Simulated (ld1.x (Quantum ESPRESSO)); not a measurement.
**PBE RRKJ dataset for I, scalar-relativistic all-electron reference.**

iodine, norm-conserving RRKJ (Kleinman–Bylander form), made with ld1.x (Quantum ESPRESSO) 7.5 (PBE, scalar-relativistic). Core [Kr] 4d10, reference 5s2 5p5. Waves: 5p (bound): rc 1.60 bohr; 5d channel at 0.45 Ry: rc 1.50 bohr; 5s (bound): rc 1.75 bohr. Local part: the s channel. Core correction: none. rho0 = 0.02.

(1) Does this generation succeed?

Answers

(1) No. ld1.x (Quantum ESPRESSO) 7.5 stopped with "compute_chi: n is too large": the Bessel-function wave could not be built (negative determinant in compute_phi), and the routine for χ then failed on it.

Time and hardware: the run behind this lasted 0.08 s of wall time on one thread (processor not recorded).
